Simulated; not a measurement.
Md IV, 98 electrons, occupied as [Rn] 5f10 7p2 (not the ground configuration).

All-electron calculation, scalar-relativistic Kohn-Sham, PBEsol, spin-unpolarised, spherical densities, point nucleus. Program: a radial shooting solver on a logarithmic mesh with Libxc functionals.

Energy parts (hartree):
| part | energy |
|---|---|
| total | -35642.1841 |
| kinetic | 44074.9328 |
| electron-nucleus | -92066.0805 |
| Hartree | 12900.1022 |
| exchange-correlation | -551.1386 |

Orbitals (lengths in bohr, moments of r in powers of bohr; <r^-3> diverges for s and p1/2):
orbital,occ.,eigenvalue (hartree),<r^-3>,<r^2>
1s,2,-5391.056,-,0.0001976
2s,2,-1047.505,-,0.002918
2p,6,-835.8174,71540,0.002775
3s,2,-273.4484,-,0.01876
3p,6,-216.0046,18020,0.02106
3d,10,-173.7730,1816,0.01770
4s,2,-74.64167,-,0.08495
4p,6,-55.98495,4976,0.1024
4d,10,-39.89595,465.4,0.1106
4f,14,-23.72869,107.7,0.1040
5s,2,-18.66626,-,0.3436
5p,6,-12.65079,1306,0.4458
5d,10,-7.08567,103.7,0.5942
6s,2,-3.96589,-,1.561
6p,6,-2.46365,230.9,2.360
5f,10,-1.96584,14.22,1.119
7p,2,-0.80463,40.91,12.37

The highest occupied level is 7p at -21.895 eV. Summed over all electrons, <r^2> = 66.23 bohr^2, which gives a Langevin (diamagnetic) susceptibility term of -52.5 x 10^-6 cm^3/mol.

Run on one thread of a shared host, so times are rough (Arm Neoverse N1): 0.27 s of CPU time, 0.27 s wall, 15 iterations on 2585 mesh points.
